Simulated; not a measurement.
Input:

Input:
```yaml
crystal:
  periodic: [false, false, false]
  atoms:
    - {symbol: C, position_ang: [-0.43645437, 0.17143429, 0.12164125]}
    - {symbol: N, position_ang: [0.67544959, -0.26530887, -0.18824998]}
    - {symbol: H, position_ang: [-1.41011651, -0.44169056, 0.22509177]}
    - {symbol: H, position_ang: [-0.69930434, 1.27024694, 0.36281065]}
basis:
  gaussian:
    orbitals: cc-pVTZ-DK
total_charge: -1
magnetization: {spin_polarized: false}
correlation: {method: ccsd_t, electrons: outside_noble_gas}
```

Q: What final total energy does it print?

A: -93.86561 Eh (X2C-CCSD(T)/cc-pVTZ-DK). The basis has 88 functions.

It need not be the lowest isomer of its formula. Whether it binds its extra electron was not tested at this geometry.
